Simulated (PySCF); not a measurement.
Choosing a molecule for a target property.

All species are isolated and taken at one optimised geometry, non-relativistic unless stated. Electronic properties by PySCF.

The conformers computed, where there is a choice (atom-mapped SMILES and torsion angles):
- `[NH2:1][SiH:2]1[CH:3]=[CH:4][CH:5]=[CH:6]1`: H–N1–Si2–C3 179°, H–N1–Si2–C3 -44°
- `[H]/[N:1]=[CH:2]\[CH2:3][C:4]#[C:5][SiH3:6]`: N1–C2–C3–C4 1°
- `[CH2:1]=[CH:2][C@@H:3]1[CH2:4][c+:5]2[cH:6][c:7]21`: C1–C2–C3–C4 -143°
- `[CH3:1][C:2]#[C:3][CH2:4][c+:5]1[cH:6][cH:7]1`: C3–C4–C5–C6 84°
- `[CH3:1][c:2]1[n:3][nH:4][cH:5][c:6]1[SH:7]`: H–S7–C6–C5 0°

(1) Wanted: electronic spatial extent ⟨r²⟩ about the centre of nuclear charge between 740 bohr² and 880 bohr² (CAM-B3LYP/def2-SVPD) and smallest rotational constant below 1.5 GHz (GFN2-xTB), at GFN2-xTB geometries. Which candidate meets both?
A. `CC#CC[c+]1cc1`
B. `C#CC1=CC[C+]1C`
C. `[SiH]1(N)C=CC=C1`
D. `[H]/N=C\CC#C[SiH3]`
E. `N#Cc1cnncc1Cl`
F. `Cc1n[nH]cc1S`
G. `C=C[C@@H]1C[c+]2cc21`

(2) Wanted: HOMO–LUMO gap between 10.1 eV and 10.4 eV (CAM-B3LYP/def2-SVPD) and lowest triplet excitation (Tamm–Dancoff) above 4 eV (TDA CAM-B3LYP/def2-SVPD), at GFN2-xTB geometries. Which candidate meets both?
A. `Fc1nnco1`
B. `N#CC1C[SiH2]C1`
C. `[H]/N=C\CC#C[SiH3]`
D. `CC#CC[C+]1C=C1`
E. `Cc1n[nH]cc1S`
F. `c1c(Cl)c(cnn1)C#N`

(3) Wanted: lowest singlet excitation between 4 eV and 4.6 eV (TDDFT CAM-B3LYP/def2-SVPD) and dipole moment below 1.4 D (CAM-B3LYP/def2-SVPD), at GFN2-xTB geometries. Which candidate meets both?
A. `[H]/N=C\CC#C[SiH3]`
B. `N[SiH]1C=CC=C1`
C. `C1(C#N)C[SiH2]C1`
D. `Cc1n[nH]cc1S`
E. `N#Cc1cnncc1Cl`
F. `FC1=NN=CO1`

(4) Wanted: static isotropic polarisability between 71 au and 74 au (CAM-B3LYP/def2-SVPD) and HOMO energy below -7.6 eV (CAM-B3LYP/def2-SVPD), at GFN2-xTB geometries. Which candidate meets both?
A. `Cc1n[nH]cc1S`
B. `C=C[C@@H]1C[c+]2cc21`
C. `N#Cc1cnncc1Cl`
D. `CC#CC[c+]1cc1`
E. `[SiH]1(N)C=CC=C1`

Answers

(1) A. Computed values:
```
             species  electronic spatial extent ⟨r²⟩ about the centre of nuclear charge  smallest rotational constant
    [SiH]1(N)C=CC=C1                                                          672 bohr²                     1.974 GHz
C=C[C@@H]1C[c+]2cc21                                                          713 bohr²                     1.704 GHz
      C#CC1=CC[C+]1C                                                          761 bohr²                     1.562 GHz
       CC#CC[c+]1cc1                                                          868 bohr²                     1.373 GHz
        Cc1n[nH]cc1S                                                          886 bohr²                     1.297 GHz
  [H]/N=C\CC#C[SiH3]                                                         1129 bohr²                     1.001 GHz
       N#Cc1cnncc1Cl                                                         1246 bohr²                     0.829 GHz
```

(2) A. Computed values:
```csv
species,HOMO–LUMO gap,lowest triplet excitation (Tamm–Dancoff)
c1c(Cl)c(cnn1)C#N,7.11 eV,2.62 eV
CC#CC[C+]1C=C1,8.07 eV,3.89 eV
Cc1n[nH]cc1S,8.35 eV,4.34 eV
[H]/N=C\CC#C[SiH3],10.01 eV,4.51 eV
Fc1nnco1,10.28 eV,4.72 eV
N#CC1C[SiH2]C1,10.51 eV,6.36 eV
```

(3) B. Computed values:
```csv
species,lowest singlet excitation,dipole moment
N#Cc1cnncc1Cl,3.32 eV,1.66 D
N[SiH]1C=CC=C1,4.19 eV,1.16 D
Cc1n[nH]cc1S,5.04 eV,2.56 D
[H]/N=C\CC#C[SiH3],5.35 eV,2.31 D
FC1=NN=CO1,6.06 eV,3.03 D
C1(C#N)C[SiH2]C1,7.08 eV,4.30 D
```

(4) D. Computed values:
| species | static isotropic polarisability | HOMO energy |
| --- | --- | --- |
| C=C[C@@H]1C[c+]2cc21 | 69.4 au | -13.70 eV |
| CC#CC[c+]1cc1 | 73.1 au | -13.37 eV |
| [SiH]1(N)C=CC=C1 | 75.5 au | -7.81 eV |
| Cc1n[nH]cc1S | 79.2 au | -7.43 eV |
| N#Cc1cnncc1Cl | 86.6 au | -9.04 eV |

Timing: 9 timed runs behind this (TDDFT CAM-B3LYP/def2-SVPD; inputs of 7 to 14 atoms) took 8.1 to 50 s of wall time each (median 28 s), on one thread of various Arm Neoverse and Intel Xeon processors (where recorded). Some hosts were shared, so the times are rough.
